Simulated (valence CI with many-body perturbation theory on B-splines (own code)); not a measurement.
Sensitivity of CI+MBPT for Rf⁹⁰⁺

Calculated by valence CI with perturbative core correlation (CI+MBPT): four valence electrons over a frozen Dirac-Fock core [Ne], a basis of 6 s, 6 p, 5 d, 3 f, 1 g functions for each j, with the one-electron correlation potential Σ1, the two-electron term Σ2, the three-electron term Σ3, Breit, model QED; selected CI, second order for the rest, scaled by the run's own slope (own B-spline code, finite nucleus).

The last digits are not significant, and no measured levels were compared; by estimate large intervals hold to a few tenths of a per cent, small ones and those within an open d or f shell to about a per cent.

The reference run has the lowest level (3s^2 3p1/2^2) J=0 and an ionisation energy of 15753.9 eV. Its largest variational space holds 9992 state functions.

Levels are named by their leading jj configuration (3d3/2^4 stands for four electrons in 3d with j = 3/2), which in mixed levels can hold well under half, so a name can repeat and another be missing.

Changed runs:
A. screening of Σ1 on → off; Davidson tolerance 2e-05 → 0.0003
B. natural orbitals for correlation on → off; logarithmic knot step 0.27 → 0.4
C. three-electron term on → off
D. start configuration 3s2 3p2 → 3s2 4p2 (bad on purpose)

Excitation energies of the reference run in eV, and shifts in cm⁻¹:

```tsv
Level	Reference	A	B	C
(3s^2 3p1/2 3p3/2) J=1	1966.6	+33	-2756	+52
(3s^2 3p1/2 3p3/2) J=2	1979.1	+33	-2467	+232
(3s 3p1/2^2 3p3/2) J=2	2268.9	+14	-3119	-584
(3s 3p1/2^2 3p3/2) J=1	2301.0	+21	-2517	+61
(3s^2 3p1/2 3d3/2) J=2	2306.0	+38	-2790	+1107
(3s^2 3p1/2 3d3/2) J=1	2390.4	+31	-1495	+1856
(3s 3p1/2^2 3d3/2) J=1	2616.3	+19	-2963	+831
(3s 3p1/2^2 3d3/2) J=2	2628.8	+19	-2759	+1128
(3s^2 3p1/2 3d5/2) J=2	2726.5	+67	-3095	+1854
(3s^2 3p1/2 3d5/2) J=3	2730.7	+68	-2563	+2013
(3s 3p1/2^2 3d5/2) J=3	3029.8	+47	-3352	+1497
(3s 3p1/2^2 3d5/2) J=2	3053.1	+47	-2524	+2055
Ionisation energy (eV)	15753.9	+0.01	-0.9	+0.37
```

Run D: It gave no result: the start configuration must fill the lowest shells above the core. The program said: "4p is not the lowest shell of its kind above the core".

Time and hardware: 4 of the runs behind this took 10 to 12 s of wall time each, on one thread of Arm Neoverse V1. The hosts were shared, so the times are rough.
